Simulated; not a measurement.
`FC(F)(F)C1=CC(C(F)(F)F)=[O+][Zn-]([Cl])[O]1` + `[F][Ga]([F])[Cl]` → `[F][Zn][Cl]` + `FC(F)(F)C1=CC(C(F)(F)F)=[O+][Ga-]([F])([Cl])[O]1`  (redistribution)

Calculated with an electronic-structure code (gas phase, PBE0-D4/def2-TZVP geometries, no zero-point term in ΔE). CCSD(T)/CBS is the MP2 limit (def2-TZVPP, def2-QZVPP) plus CCSD(T) − MP2 in def2-TZVPP, frozen cores. DFT in def2-TZVPP. HSE06 is defined as in plane-wave codes. For Ga outer-core shells are correlated without core-valence functions, which leaves a few kJ/mol of doubt a bond. Scalar relativity is left out up to krypton.

`FC(F)(F)C1=CC(C(F)(F)F)=[O+][Zn-]([Cl])[O]1`:

Z-matrix (Å, degrees):
```
C
F 1 1.331
F 1 1.330 2 108.2
F 1 1.330 2 108.2 3 117.4
C 1 1.539 2 112.4 3 -121.3
O 5 1.256 1 113.0 2 -179.7
C 5 1.391 1 118.9 2 0.3
Zn 6 1.943 5 124.0 1 -180.0
C 7 1.391 5 122.1 1 180.0
H 7 1.078 5 119.0 1 -0.0
Cl 8 2.104 6 133.2 5 180.0
O 8 1.943 6 93.6 5 -0.0
C 9 1.539 7 118.9 5 -180.0
F 13 1.332 9 112.4 7 -0.2
F 13 1.330 9 109.7 7 120.2
F 13 1.330 9 109.7 7 -120.6
```

`[F][Ga]([F])[Cl]`:

Z-matrix (Å, degrees):
```
Ga
F 1 1.729
Cl 1 2.096 2 121.7
F 1 1.729 2 116.7 3 180.0
```

`[F][Zn][Cl]`:

Z-matrix (Å, degrees):
```
Zn
F 1 1.739
Cl 1 2.073 2 180.0
```

`FC(F)(F)C1=CC(C(F)(F)F)=[O+][Ga-]([F])([Cl])[O]1`:

```xyz
17

F     1.871    2.377   -1.039
C     1.806    1.172   -1.599
F     1.416    1.317   -2.860
F     3.020    0.637   -1.586
C     0.824    0.248   -0.860
C     0.127    0.733    0.239
C    -0.777   -0.058    0.934
C    -1.529    0.535    2.138
F    -1.270   -0.183    3.224
F    -1.174    1.796    2.372
F    -2.836    0.503    1.905
O    -1.091   -1.257    0.704
Ga   -0.342   -2.319   -0.701
F     0.721   -3.472    0.052
Cl   -1.816   -2.875   -2.111
O     0.759   -0.903   -1.368
H     0.291    1.749    0.558
```

| level | ΔE (eV) |
| --- | --- |
| BLYP-D4 | -0.23 |
| HSE06-D4 | -0.19 |
| LC-ωPBE | -0.18 |
| HF/def2-QZVPP | -0.09 |

Q: What does CCSD(T)/CBS give? (Estimate.)

A: Computed: -0.20 eV. The listed levels differ from it by -0.03, 0.01, 0.02, 0.11 eV.

Largest T1 diagnostic among the species: 0.016.

At CCSD(T), def2-SVP lies +0.32 eV from the extrapolated value and def2-TZVPP +0.02 eV. In def2-TZVPP, CCSD(T) changes the Hartree–Fock value by −0.10 eV (the triples alone add −0.00 eV) and MP2 by −0.12 eV.

Wall times of runs on species here (3 to 17 atoms): LC-wPBE/def2-TZVPP single point (3 runs), 0.95 to 2.2 s each on 2 to 11 threads, plus one NVIDIA H100 GPU for one of the runs; HSE06-D4/def2-TZVPP single point, 2.4 s on one NVIDIA H100 GPU, with 11 threads; MP2/def2-QZVPP single point, 8 s on one NVIDIA H100 GPU, with 11 threads; CCSD(T)/def2-TZVPP single point (2 runs), 3.3 s to 1.8 min each on one NVIDIA H100 GPU, with 2 to 11 threads. They ran on AMD EPYC 7R13 or Arm Neoverse V1 (where recorded). Some hosts and some GPUs were shared, and the program was a development build.
